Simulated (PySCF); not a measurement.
F3Hf (SMILES [F][Hf+]([F])[F]), charge +1, singlet, at a GFN2-xTB geometry (such geometries of metal compounds can be far from the true shape) (the multiplicity is a formal guess) (core potentials on Hf).

Input for PySCF:
```python
from pyscf import gto, scf, dft

mol = gto.M(
    atom='''
Hf    0.02643004    0.24370484    0.07704611
F     1.52633092   -0.79543891   -0.29280991
F    -0.83493396   -0.99952485    1.16274766
F    -0.90283724   -0.15467495   -1.48630661
''',
    basis='def2-svp',
    ecp={'Hf': 'def2-svp'},
    charge=1,
    verbose=4,
)

mf = dft.RKS(mol)
mf.xc = 'pbe0'
mf.kernel()
mf.analyze()
```

Question: Estimate the number of basis functions that PySCF with PBE0/def2-SVP returns for this input.

Answer: 74

Question: Estimate the HOMO energy that PBE0/def2-SVP returns for this input.

Answer: -17.65 eV

Question: Estimate the total energy that PBE0/def2-SVP returns for this input.

Answer: -346.923517 Ha

Question: What is the computed nuclear repulsion energy (PBE0/def2-SVP)?

Answer: 138.3230 Eh

Question: Estimate the HOMO-LUMO gap that PBE0/def2-SVP returns for this input.

Answer: 8.53 eV
